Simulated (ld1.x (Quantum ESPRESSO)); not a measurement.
**Au (Z = 79): TM pseudisation with PBE, scalar-relativistic reference atom.**

```
Element                 : gold
Generator               : ld1.x (Quantum ESPRESSO) 7.5
Type                    : norm-conserving Troullier–Martins (Kleinman–Bylander form)
Functional              : PBE
Relativity              : scalar-relativistic
Frozen core             : [Xe] 4f14
Valence charge          : 11
Reference configuration : 5d10 6s1 6p0
Partial waves           : 6s (bound): rc 2.00 bohr; 6p (bound, empty): rc 2.75 bohr; 5d (bound): rc 1.35 bohr
Local potential         : all-electron potential smoothed inside 1.50 bohr (lloc = -2)
Core correction         : none
```

**Question.** Does the generator finish with these settings?

**Answer.** Yes, a potential is produced and its reference levels are reproduced.

**Question.** Estimate the cutoffs (Ry, on a coarse ladder) from which the occupation-weighted sum of valence levels, in a spherical-Bessel basis at the reference potential, stays within 10 and 1 mRy of its value at 400 Ry.

**Answer.** 60 Ry and 90 Ry.

**Question.** Does the potential have ghost states?

**Answer.** Ghost state, extra bound levels that the all-electron valence spectrum of the same l lacks: s at -29.8 eV. A true bound ghost makes a file unfit for plane-wave use.

**Question.** Which valence shell sets the plane-wave cutoff?

**Answer.** 5d: its level needs 60 Ry to come within 1 mRy, against 21 Ry for 6s.

**Question.** Tests: 5d10 6s0 6p0; 5d9 6s0 6p0; 5d8 6s0 6p0; 5d9 6s2 6p0; 5d9 6s1 6p0; 5d10 6s0 6p1; 5d7 6s0 6p0. Which has the largest error in its energy relative to the reference configuration, and how large is it?

**Answer.** 5d7 6s0 6p0, with -153 meV (all-electron minus pseudo) on +112.21 eV.

Cost: the calculation behind this took 2 s (wall time) on one thread (processor not recorded).
